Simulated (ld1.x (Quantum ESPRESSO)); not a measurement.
# Scattering properties, TM semilocal potential for uranium

uranium, norm-conserving Troullier–Martins (semilocal form), made with ld1.x (Quantum ESPRESSO) 7.5 (LDA (PZ), scalar-relativistic). Core [Rn], reference 5f3 6d1 7s0 7p0 (charge +2). Waves: 7s (bound, empty): rc 3.45 bohr; 6d (bound): rc 3.10 bohr; 5f (bound): rc 1.75 bohr; 7p (bound, empty): rc 4.15 bohr. Local part: the p channel. Core correction: none.

The phase is arctan(r·u′/u) with u = r·R(r), unwrapped; energies in Ry, scanned from -3 to 5 Ry. A pole is an energy at which the radial function vanishes at the test radius. The pseudo phase is shifted by a multiple of π to meet the all-electron one at the reference energy, and phase errors are pseudo minus all-electron; the curves can meet again beyond the range given. Levels narrower than the energy grid can be missing from the lists of poles.

| channel | radius (bohr) | reference energy (Ry) | poles, all-electron | poles, pseudo | unbroken range about the reference energy with phases within 0.05 rad | phase error 1 Ry above the reference energy (rad) |
| --- | --- | --- | --- | --- | --- | --- |
| s | 4.52 | -1.11 | -0.77, 2.21 | -0.77, 1.59, 4.03 | below 0.0 | -0.024 |
| p | 4.52 | -0.75 | -2.67, 0.01, 3.27 | -0.05, 2.11 | -2.6 to 0.4 | -0.034 |
| d | 4.52 | -1.06 | -0.94, 1.31, 4.90 | -0.94, 1.24, 4.51 | below 0.0 | -0.037 |
| f | 4.52 | -1.22 | -1.20, 0.65, 3.34 | -1.20, 0.66, 3.43 | below 1.6 | +0.012 |

Phases in the f channel:

```csv
E (Ry),all-electron,pseudo
-3.00,1.431,1.431
-2.52,1.416,1.416
-2.04,1.393,1.393
-1.56,1.353,1.354
-1.08,-1.812,-1.812
-0.60,-2.003,-2.002
-0.12,-3.496,-3.479
0.36,-4.591,-4.587
0.84,-4.767,-4.763
1.32,-4.928,-4.915
1.80,-5.929,-5.706
2.28,-7.610,-7.578
2.76,-7.775,-7.763
3.24,-7.843,-7.834
3.72,-7.893,-7.883
4.20,-7.954,-7.936
4.68,-8.091,-8.033
```

Timing: the calculation behind this took 2.5 s on one thread (processor not recorded).
